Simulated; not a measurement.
Input (wB97M-V/def2-TZVPD):

Input:
```yaml
crystal:
  periodic: [false, false, false]
  atoms:
    - {symbol: Br, position_ang: [-0.00000000, -0.00000000, -0.04054719]}
    - {symbol: H, position_ang: [0.00000000, 0.00000000, 1.41915152]}
basis:
  gaussian:
    orbitals: def2-TZVPD
hamiltonian:
  xc: {name: wB97M-V}
total_charge: 1
magnetization: {spin_polarized: true, initial_magnetization: 1}
output: {forces: true}
```

End of the output:

```
Functional definition: wB97M-V
integrals: 0.02 GiB planned
500 factors; their error is unknown
integrals: 0.05 GiB planned
112 factors; integrals over basis functions are off by at most 4.3e-5 eV
mean field: 0.31 GiB planned
mean field evaluation 1: about -70046.4079 eV, gradient 9.5e0 eV
mean field evaluation 2: about -70046.7105 eV, gradient 6.9e0 eV
mean field evaluation 4: about -70046.7955 eV, gradient 1.7e-1 eV
mean field evaluation 8: about -70046.9877 eV, gradient 2.0e-2 eV
mean field evaluation 16: about -70046.9877 eV, gradient 5.9e-5 eV
mean field -70046.98765247 eV, -2574.1793166747 hartree, gradient 5.9e-5 eV, S^2 0.752530; 0 other end points of the search recorded, 0 dependent functions left out
the calculation of the forces begins
reference -70046.98767816 eV, -2574.1793176188 hartree; 18, 17 occupied and 48, 49 virtual orbitals, 500 factors
Total energy: -70046.98767816 eV, -2574.1793176188 hartree
Atom 0 at    -0.000000    -0.000000    -0.040547 Å, force    -0.000000    -0.000000     0.181341 eV/Å
Atom 1 at     0.000000     0.000000     1.419152 Å, force     0.000000     0.000000    -0.181341 eV/Å
Dipole moment:    -0.000000    -0.000000     0.302884 e Å
```
